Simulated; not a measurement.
Reactions of `[SiH3]O[CH2][AlH][Cl]`.

Calculated with an electronic-structure code (gas phase, PBE0-D4/def2-TZVP geometries, no zero-point term in ΔE). CCSD(T)/CBS adds triple-zeta CCSD(T) − MP2 to the extrapolated MP2 energy (def2 sets, frozen cores). This one scheme is used for every species. DFT in def2-TZVPP. Elements past krypton have def2 core potentials. For Br, Ge, Te outer-core shells are correlated without core-valence functions, which leaves a few kJ/mol of doubt a bond. Scalar relativity is left out up to krypton. One conformer a species, not always the lowest. Close contacts that the SMILES don't draw, and that count in the energies: H···Al 1.99 Å in `B[NH][AlH][Cl]`; Al···F 2.02 Å in `FC[SiH2][AlH][Cl]`.

```
                                                                                      reaction  CCSD(T)/CBS(def2) (kJ/mol)
                `[SiH3]O[CH2][AlH][Cl]` + `CN[SiH2]N` → `CN[SiH](N)[SiH3]` + `O[CH2][AlH][Cl]`                         104
`[SiH3]O[CH2][AlH][Cl]` + `[OH][Al]([Cl])[Br]` → `[SiH3][O][Al]([Cl])[Br]` + `O[CH2][AlH][Cl]`                           ?
                                   `[SiH3]O[CH2][AlH][Cl]` + H₂ → `[CH3][AlH][Cl]` + `O[SiH3]`                        -132
          `[SiH3]O[CH2][AlH][Cl]` + `N[CH2][GeH3]` → `N[CH]([SiH3])[GeH3]` + `O[CH2][AlH][Cl]`                         101
                                `[SiH3]O[CH2][AlH][Cl]` + `BN` → `B[NH][AlH][Cl]` + `CO[SiH3]`                         -87
           `[SiH3]O[CH2][AlH][Cl]` + `N[Si](N)(O)O` → `N[Si](N)(O)O[SiH3]` + `O[CH2][AlH][Cl]`                          -9
                                `[SiH3]O[CH2][AlH][Cl]` + CH₃SH → `C[S][AlH][Cl]` + `CO[SiH3]`                        -122
                   `[SiH3]O[CH2][AlH][Cl]` + `C[SiH2]O` → `C[SiH2]O[SiH3]` + `O[CH2][AlH][Cl]`                           ?
                               `[SiH3]O[CH2][AlH][Cl]` + H₂Te → `[SiH3]OC[TeH]` + `[AlH2][Cl]`                          21
                     `[SiH3]O[CH2][AlH][Cl]` + `FC[SiH2]S` → `FC[SiH2][AlH][Cl]` + `[SiH3]OCS`                           ?
```

(1) Fill in the missing values. (Estimate.)

Largest T1 diagnostic: 0.012, for `BN`.

Answers

(1) Computed: `[SiH3]O[CH2][AlH][Cl]` + `[OH][Al]([Cl])[Br]` → `[SiH3][O][Al]([Cl])[Br]` + `O[CH2][AlH][Cl]`: -10.6 kJ/mol; `[SiH3]O[CH2][AlH][Cl]` + `C[SiH2]O` → `C[SiH2]O[SiH3]` + `O[CH2][AlH][Cl]`: -9.4 kJ/mol; `[SiH3]O[CH2][AlH][Cl]` + `FC[SiH2]S` → `FC[SiH2][AlH][Cl]` + `[SiH3]OCS`: +65.9 kJ/mol.

Wall-clock times of runs on species here (2 to 15 atoms): PBE0-D4/def2-TZVPP single point (26 runs), 0.05 to 7 s each on 2 to 4 threads, plus one NVIDIA H100 GPU for 2 of the runs; PBE0-D4/def2-TZVP relaxation (26 runs), 0.15 s to 3.1 min each on 2 to 4 threads, plus one NVIDIA H100 GPU for 2 of the runs; CCSD(T)/def2-TZVPP single point (26 runs), 0.1 s to 3.2 min each on 2 to 4 threads, plus one NVIDIA H100 GPU for 3 of the runs; PBE0-D4/def2-TZVP vibrational analysis (20 runs), 0.15 s to 6.1 min each on 2 to 4 threads. They ran on various AMD EPYC, Arm Neoverse and Intel Xeon processors (where recorded). Some hosts and some GPUs were shared with other jobs. The program was a development build.
